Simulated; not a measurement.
A set of 12 reactions (ligand exchange), with CCSD(T)/CBS values in kJ/mol:

```json
{"reaction": "`[NH2][Al]([SiH3])[CH2][SiH3]` + `NC=O` → `O=CN[SiH3]` + `[NH2][AlH][CH2][SiH3]`", "ΔE": "-42.9"}
{"reaction": "`C[SiH2]N` + `N[SiH](S)Cl` → `N[SiH2]S[SiH](N)Cl` + CH₄", "ΔE": "-84.2"}
{"reaction": "`C#CSS[SiH2]C` + PH₃ → `C[SiH2]P` + `C#CSS`", "ΔE": "44.4"}
{"reaction": "`SBBCl` + `BC(O)O` → `BC(O)OBCl` + `BS`", "ΔE": "-140.4"}
{"reaction": "`[AlH2][CH2][GaH2]` + CH₃NH₂ → `C[NH][GaH2]` + `[CH3][AlH2]`", "ΔE": "-42.1"}
{"reaction": "`OC(=S)N[SiH3]` + `N[SiH](O)S` → `N[SiH](O)S[SiH3]` + `NC(O)=S`", "ΔE": "-8.0"}
{"reaction": "`[OH][SbH][SiH3]` + `NC(N)O` → `NC(O)N[SiH3]` + `[OH][SbH2]`", "ΔE": "-14.5"}
{"reaction": "`C=C[SiH2][SiH2]F` + `O[SiH](F)F` → `F[SiH2]O[SiH](F)F` + `C=C[SiH3]`", "ΔE": "-136.6"}
{"reaction": "`CC[SiH2][SnH3]` + `C=N` → `C=[N][SnH3]` + `CC[SiH3]`", "ΔE": "38.9"}
{"reaction": "`[CH3][AlH][CH2][GaH2]` + `[OH][SbH2]` → `[GaH2][O][SbH2]` + `[CH3][AlH][CH3]`", "ΔE": "-62.3"}
{"reaction": "`BC(O)CC` + `[NH2][GeH3]` → `B[NH][GeH3]` + `CCCO`", "ΔE": "-140.3"}
{"reaction": "`O[SiH2][O][AlH2]` + `[CH3][AlH][OH]` → `[CH3][AlH][O][SiH2]O` + `[OH][AlH2]`", "ΔE": "-0.6"}
```

Calculated with an electronic-structure code (gas phase, PBE0-D4/def2-TZVP geometries, no zero-point term in ΔE). CBS: MP2 limit from def2 TZ/QZ plus the TZ coupled-cluster correction, frozen cores. This one scheme is used for every species. Functionals use def2-TZVPP. B3LYP here is the variant with VWN-RPA as its local correlation; programs differ in this. Elements past krypton have def2 core potentials. For Ga, Ge, Sb, Sn outer-core shells are correlated without core-valence functions, which leaves a few kJ/mol of doubt a bond. Scalar relativity is left out up to krypton. Each species was taken in one conformer, which may not be the lowest. Close contacts that the SMILES don't draw, and that count in the energies: O···B 1.66 Å in `BC(O)O`; O···B 1.70 Å in `BC(O)OBCl`; O···B 1.67 Å in `BC(O)CC`.

(1) Give the mean, mean absolute and largest difference (level minus CCSD(T)/CBS, kJ/mol) for: PBE0-D4, B3LYP-D4, ωB97X-V, ωB97M-V, B2PLYP, PBE, r2SCAN, PBE0, B3LYP, SCS-MP2/def2-TZVPP, MP2/def2-QZVPP, HF/CBS(def2), MP2/CBS(def2), CCSD/CBS(def2). (An estimate is asked.)

The largest T1 diagnostic in the set is 0.016, for `[GaH2][O][SbH2]` (customary mark 0.02).

CCSD(T)/CBS is a level of theory with its own doubt, and the functionals carry their triple-zeta basis error, so these figures describe this set and don't rank the functionals.

## Answers

(1) The calculation gave: 
```
             level   mean  mean absolute  largest
           PBE0-D4    4.5            7.5     19.2
          B3LYP-D4   -1.9            2.9     -7.6
           ωB97X-V   -0.9            2.8     -5.7
           ωB97M-V   -1.4            2.0     -6.4
            B2PLYP   -2.8            3.9     -9.5
               PBE    6.9           10.0     29.1
            r2SCAN    0.7            3.8      8.5
              PBE0    4.8            7.6     18.8
             B3LYP   -1.2            4.7     13.3
SCS-MP2/def2-TZVPP   -4.7            5.9    -10.7
    MP2/def2-QZVPP   -2.6            3.9     -8.4
      HF/CBS(def2)  -10.5           13.6    -32.3
     MP2/CBS(def2)   -1.9            3.3     -8.3
    CCSD/CBS(def2)   -0.8            1.7     -4.6
```

Wall-clock times of runs on species here (4 to 15 atoms): PBE0-D4/def2-TZVPP single point (47 runs), 0.25 to 4.8 s each on 2 to 4 threads, plus one NVIDIA H100 GPU for 4 of the runs; wB97X-V/def2-TZVPP single point (47 runs), 0.75 to 13 s each on 2 to 4 threads, plus one NVIDIA H100 GPU for 4 of the runs; wB97M-V/def2-TZVPP single point (47 runs), 0.9 to 18 s each on 2 to 4 threads, plus one NVIDIA H100 GPU for 4 of the runs; CCSD(T)/def2-QZVPP single point (6 runs), 4.8 s to 6.2 min each on 2 threads; PBE0-D4/def2-TZVP relaxation (47 runs), 0.85 s to 2.5 min each on 2 to 4 threads, plus one NVIDIA H100 GPU for 5 of the runs; PBE0-D4/def2-TZVP vibrational analysis (41 runs), 1.7 s to 3.4 min each on 2 to 4 threads, plus one NVIDIA H100 GPU for one of the runs. They ran on various AMD EPYC, Arm Neoverse and Intel Xeon processors (where recorded). Some hosts and some GPUs were shared with other jobs. The program was a development build.
